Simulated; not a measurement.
All-electron atom: Bk92+ in [He] 2s2 2p1. All-electron calculation, Dirac Kohn-Sham, exchange-only PBE, spin-unpolarised, spherical densities, finite nucleus; open shells fill j = l - 1/2 first; Fermi nuclear charge, rms radius 5.82 fm (estimated from 0.836 A^(1/3) + 0.57 fm). Program: a radial shooting solver on a logarithmic mesh with Libxc functionals.

Normalised radial functions P(r) = r R(r) (large component), r in bohr:

```
   r/bohr * 1s1/2 (the largest magnitude, 7.21, reaches the edge; | marks zero)
 0.001308 |                            *
 0.001731 |                                 *
  0.00229 |                                      *
  0.00303 |                                            *
 0.004009 |                                                *
 0.005263 |                                                    *
 0.006963 |                                                      *
 0.009213 |                                                     *
  0.01219 |                                                *
  0.01613 |                                        *
  0.02134 |                              *
  0.02824 |                  *
  0.03706 |         *
  0.04904 |   *
  0.06489 |*
  0.08585 *
   0.1136 *
   0.1503 *
```

1s1/2: eigenvalue -144616 eV, 0 radial nodes, <r> = 0.0126 bohr, 90 % of the charge inside 0.0234 bohr.

Cost: the run behind this took 0.03 s of wall time on one thread (processor not recorded).
